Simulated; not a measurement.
Results of a calculation; reference values are marked as such.
Ionisation of Fm88+, [Ne] 3s2, to Fm89+, [Ne] 3s1, under several functionals. Dirac Kohn-Sham, spin-unpolarised, spherical densities, point nucleus; a radial shooting solver on a logarithmic mesh with Libxc functionals.

RPBE: E(Fm88+) (hartree) -23316.1631; Exc (hartree) -230.1515; IE (eV) 14922.8; -e(HOMO) (eV) 14830.0; <r> HOMO (bohr) 0.1204; IE error (eV) +122.8
AM05: E(Fm88+) (hartree) -23300.1928; Exc (hartree) -214.0731; IE (eV) 14917.2; -e(HOMO) (eV) 14824.8; <r> HOMO (bohr) 0.1204; IE error (eV) +117.2
XLYP: E(Fm88+) (hartree) -23317.4995; Exc (hartree) -231.4969; IE (eV) 14927.0; -e(HOMO) (eV) 14833.5; <r> HOMO (bohr) 0.1204; IE error (eV) +127.0
PBEsol: E(Fm88+) (hartree) -23307.6424; Exc (hartree) -221.5738; IE (eV) 14921.0; -e(HOMO) (eV) 14827.9; <r> HOMO (bohr) 0.1204; IE error (eV) +121.0
B86b exchange with PBE correlation: E(Fm88+) (hartree) -23316.3327; Exc (hartree) -230.3223; IE (eV) 14926.3; -e(HOMO) (eV) 14832.3; <r> HOMO (bohr) 0.1204; IE error (eV) +126.3
OLYP: E(Fm88+) (hartree) -23315.5869; Exc (hartree) -229.5781; IE (eV) 14920.2; -e(HOMO) (eV) 14830.3; <r> HOMO (bohr) 0.1204; IE error (eV) +120.2
SOGGA: E(Fm88+) (hartree) -23307.4164; Exc (hartree) -221.3469; IE (eV) 14920.7; -e(HOMO) (eV) 14827.6; <r> HOMO (bohr) 0.1204; IE error (eV) +120.7
exchange-only PBE: E(Fm88+) (hartree) -23314.2996; Exc (hartree) -228.2783; IE (eV) 14923.9; -e(HOMO) (eV) 14829.8; <r> HOMO (bohr) 0.1204; IE error (eV) +123.9

NIST Atomic Spectra Database: 14800 eV (theoretical). Closest: AM05. The Delta-SCF values span 9.87 eV, the total energies 17.31 hartree. The highest occupied level is 3s1/2. Spin polarisation and multiplet splitting are left out, so open shells lie too high by an amount that depends on their filling.

Beside tabulated values, note that spin-unpolarised runs miss the spin-polarisation part of the exchange energy of open shells.

Run times: 16 timed runs behind this needed 0.04 to 0.05 s of wall time each (median 0.05 s), on one thread (processor not recorded).
